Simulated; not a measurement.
Results of a calculation; reference values are marked as such.
Nd3+, configuration [Xe] 4f2 5f1 (not the ground configuration). Code: a radial shooting solver on a logarithmic mesh with Libxc functionals. Model: scalar-relativistic Kohn-Sham, SCAN, spin-polarised, spherical densities, finite nucleus; open shells are filled with parallel spins first (spin-orbit coupling, left out, can overturn this in heavy ions); meta-GGA in the generalised Kohn-Sham scheme; Fermi nuclear charge, rms radius 4.9123 fm.

Radial electron density D(r) = 4 pi r^2 rho(r):

| r (bohr) | D(r) (e/bohr) | spin D(r) |
|---|---|---|
| 0.004555 | 31.59 | 0.0000962 |
| 0.006223 | 45.30 | 0.000129 |
| 0.008434 | 60.09 | 0.000151 |
| 0.01152 | 73.18 | 0.000133 |
| 0.01562 | 79.27 | 0.0000352 |
| 0.02133 | 76.38 | -0.000186 |
| 0.02891 | 70.33 | -0.000519 |
| 0.0395 | 74.13 | -0.000967 |
| 0.05353 | 92.14 | -0.00171 |
| 0.07313 | 104.8 | -0.00331 |
| 0.09911 | 91.35 | -0.00355 |
| 0.1354 | 77.23 | 0.0159 |
| 0.1835 | 88.80 | 0.116 |
| 0.2507 | 80.22 | 0.431 |
| 0.3425 | 41.83 | 1.08 |
| 0.4642 | 36.27 | 1.89 |
| 0.6341 | 38.21 | 2.30 |
| 0.8594 | 20.42 | 1.91 |
| 1.174 | 10.77 | 1.12 |
| 1.591 | 7.233 | 0.410 |
| 2.174 | 2.537 | 0.158 |
| 2.946 | 0.5382 | 0.233 |
| 4.025 | 0.2887 | 0.278 |
| 5.455 | 0.1634 | 0.163 |
| 7.452 | 0.03208 | 0.0321 |
| 10.1 | 0.001563 | 0.00156 |

D(r) has 4 maxima, at r = 0.0164, 0.0731, 0.205, 0.562 bohr, and minima at 0.0316, 0.134, 0.412 bohr, inside which lie 1.95, 11.13, 29.08 electrons.

The run behind this took 0.29 s of wall time on one thread (processor not recorded).
